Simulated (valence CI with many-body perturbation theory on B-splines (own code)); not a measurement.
## Forbidden lines of Bk15+

Calculated by relativistic CI+MBPT: four valence electrons over a frozen Dirac-Fock core [Xe] 4f14 5d10, radial functions for each j: 7 s, 7 p, 7 d, 7 f, 4 g, 2 h, with the one-electron correlation potential Σ1, the two-electron term Σ2, the three-electron term Σ3, Breit, model QED; selected CI, second order for the rest, scaled by the run's own slope (own B-spline code, finite nucleus).

No measured spectrum was set against this ion. As an estimate, terms of the open shell hold to a few per cent of their energy, and close levels can change places; configurations with another count of f electrons can be misplaced by thousands of cm⁻¹. Among the levels kept, up to 290 cm⁻¹ of a level comes from second order outside the variational space, and about a tenth of that is noise between levels of different J, which matters for small intervals.

Lines 1 to 50 of 120 in falling wavelength, among levels below 473530 cm⁻¹, chosen from the decays that carry over 1 % of a level's rate. Wavelengths and rates use the calculated energies, so an error of 2000 cm⁻¹ moves a line at 12910 Å by 26 % and its rate by three times that or more. Electric multipoles are in the length gauge, E1 and E2 with the static RPA response of the core. S is in atomic units (e²a₀⁴ for E2 and M2, e²a₀⁶ for E3), for M1 in squared Bohr magnetons. Weak lines are less certain than strong ones. Lines between different terms over intervals too small for the method are left out, as are lines whose strength nearly cancels.

Levels are named by their leading jj configuration (3d3/2^4 stands for four electrons in 3d with j = 3/2), which in mixed levels can hold well under half, so a name can repeat and another be missing.

```tsv
λ vac (Å)	Upper	Lower	Type	A (s⁻¹)	S (a.u.)
14550	(5f5/2 5f7/2 6s^2) J=1	(5f5/2^2 6s^2) J=0	M1	5.12e+00	1.75e+00
12910	(5f5/2 6s^2 6p1/2) J=2	(5f5/2 6s^2 6p1/2) J=3	M1	3.46e-01	1.38e-01
8191	(5f5/2 5f7/2 6s^2) J=3	(5f5/2^2 6s^2) J=2	M1	3.86e+01	5.51e+00
7882	(5f7/2^2 6s^2) J=6	(5f5/2 5f7/2 6s^2) J=5	M1	3.97e+01	9.37e+00
7324	(5f5/2 5f7/2 6s^2) J=2	(5f5/2 5f7/2 6s^2) J=3	M1	1.23e+01	8.98e-01
7165	(5f7/2^2 6s^2) J=2	(5f5/2 5f7/2 6s^2) J=1	M1	2.17e+01	1.48e+00
6915	(5f7/2 6s^2 6p1/2) J=3	(5f5/2 6s^2 6p1/2) J=2	M1	3.52e+01	3.02e+00
6745	(5f5/2^2 6s^2) J=4	(5f7/2 6s^2 6p1/2) J=4	M1	3.16e+00	3.24e-01
6463	(5f5/2 5f7/2 6s^2) J=5	(5f5/2^2 6s^2) J=4	M1	8.55e+01	9.42e+00
6222	(5f5/2^2 6s^2) J=4	(5f7/2 6s^2 6p1/2) J=3	M1	5.54e-01	4.45e-02
6064	(5f7/2^2 6s^2) J=4	(5f5/2 5f7/2 6s^2) J=4	M1	4.07e+01	3.03e+00
5565	(5f5/2 5f7/2 6s^2) J=6	(5f7/2^2 6s^2) J=6	M1	2.20e+01	1.82e+00
5558	(5f7/2^2 6s^2) J=4	(5f5/2 5f7/2 6s^2) J=3	M1	6.14e+01	3.52e+00
4879	(5f7/2^2 6s^2) J=2	(5f5/2 5f7/2 6s^2) J=2	M1	9.73e+01	2.10e+00
4604	(5f5/2 5f7/2 6s^2) J=3	(5f5/2^2 6s^2) J=4	M1	1.53e+00	3.86e-02
4503	(5f7/2 6s^2 6p1/2) J=3	(5f5/2 6s^2 6p1/2) J=3	M1	5.11e+00	1.21e-01
4306	(5f5/2 5f7/2 6s^2) J=4	(5f5/2^2 6s^2) J=4	M1	3.29e+01	8.77e-01
4263	(5f7/2 6s^2 6p1/2) J=4	(5f5/2 6s^2 6p1/2) J=3	M1	1.40e+02	3.62e+00
4126	(5f7/2^2 6s^2) J=4	(5f5/2 5f7/2 6s^2) J=5	M1	1.27e+01	2.97e-01
3917	(5f5/2^2 6s^2) J=0	(5f5/2^2 6s^2) J=2	E2	6.60e-01	5.43e-01
3909	(5f5/2^2 6s^2) J=2	(5f7/2 6s^2 6p1/2) J=3	M1	5.52e-01	6.11e-03
3867	(5f5/2 5f7/2 6s^2) J=2	(5f5/2^2 6s^2) J=2	M1	5.90e+01	6.32e-01
3553	(5f5/2 6s^2 6p1/2) J=2	(6s^2 6p1/2^2) J=0	E2	2.80e-01	7.07e-01
3301	(5f5/2 5f7/2 6s^2) J=5	(5f7/2 6s^2 6p1/2) J=4	M1	1.34e+01	1.96e-01
3262	(5f5/2 5f7/2 6s^2) J=6	(5f5/2 5f7/2 6s^2) J=5	M1	9.05e+01	1.51e+00
3086	(5f5/2 5f7/2 6s^2) J=1	(5f5/2^2 6s^2) J=2	M1	9.45e+00	3.09e-02
2928	(5f7/2^2 6s^2) J=2	(5f5/2 5f7/2 6s^2) J=3	M1	3.99e+01	1.86e-01
2737	(5f5/2 5f7/2 6s^2) J=3	(5f7/2 6s^2 6p1/2) J=4	M1	6.10e+00	3.24e-02
2646	(5f5/2 5f7/2 6s^2) J=3	(5f7/2 6s^2 6p1/2) J=3	M1	2.35e+00	1.13e-02
2646	(5f5/2 5f7/2 6s^2) J=3	(5f7/2 6s^2 6p1/2) J=3	E2	1.41e+00	1.14e+00
2628	(5f5/2 5f7/2 6s^2) J=4	(5f7/2 6s^2 6p1/2) J=4	M1	2.93e+00	1.77e-02
2612	(5f5/2^2 6s^2) J=4	(5f5/2 6s^2 6p1/2) J=3	M1	3.38e+01	2.01e-01
2612	(5f5/2^2 6s^2) J=4	(5f5/2 6s^2 6p1/2) J=3	E2	2.17e+00	2.12e+00
2518	(5f7/2^2 6s^2) J=4	(5f5/2^2 6s^2) J=4	M1	1.59e+01	8.48e-02
2497	(5f5/2^2 6s^2) J=2	(5f5/2 6s^2 6p1/2) J=2	M1	4.69e+00	1.35e-02
2497	(5f5/2^2 6s^2) J=2	(5f5/2 6s^2 6p1/2) J=2	E2	3.46e+00	1.50e+00
2326	(5f7/2^2 6s^2) J=6	(5f7/2 6s^2 6p1/2) J=4	E2	8.60e-01	6.80e-01
2092	(5f5/2^2 6s^2) J=2	(5f5/2 6s^2 6p1/2) J=3	E2	1.17e+00	2.10e-01
2083	(5f7/2^2 6s^2) J=0	(5f5/2 5f7/2 6s^2) J=1	M1	6.22e+02	2.08e-01
1944	(5f5/2 5f7/2 6s^2) J=2	(5f7/2 6s^2 6p1/2) J=3	M1	3.26e+01	4.44e-02
1944	(5f5/2 5f7/2 6s^2) J=2	(5f7/2 6s^2 6p1/2) J=3	E2	5.34e+00	6.61e-01
1914	(5f5/2 5f7/2 6s^2) J=3	(5f5/2 6s^2 6p1/2) J=2	M1	2.22e+01	4.05e-02
1834	(5f7/2^2 6s^2) J=4	(5f7/2 6s^2 6p1/2) J=4	M1	6.89e+01	1.42e-01
1833	(5f7/2^2 6s^2) J=0	(5f5/2 5f7/2 6s^2) J=2	E2	1.24e+01	2.30e-01
1793	(5f7/2^2 6s^2) J=4	(5f7/2 6s^2 6p1/2) J=3	M1	4.94e+01	9.49e-02
1725	(5f5/2 5f7/2 6s^2) J=1	(5f7/2 6s^2 6p1/2) J=3	E2	6.74e+00	2.76e-01
1667	(5f5/2 5f7/2 6s^2) J=3	(5f5/2 6s^2 6p1/2) J=3	M1	1.54e+01	1.85e-02
1641	(5f5/2 5f7/2 6s^2) J=6	(5f7/2 6s^2 6p1/2) J=4	E2	5.03e+00	6.94e-01
1626	(5f5/2 5f7/2 6s^2) J=4	(5f5/2 6s^2 6p1/2) J=3	M1	1.43e+02	2.05e-01
1525	(5f5/2^2 6s^2) J=0	(5f5/2 6s^2 6p1/2) J=2	E2	3.55e+01	2.61e-01
```

Cost: the run behind this took 5.9 min (wall time) on one thread of Intel Xeon at 2.3 GHz. The host was shared, so the time is rough.
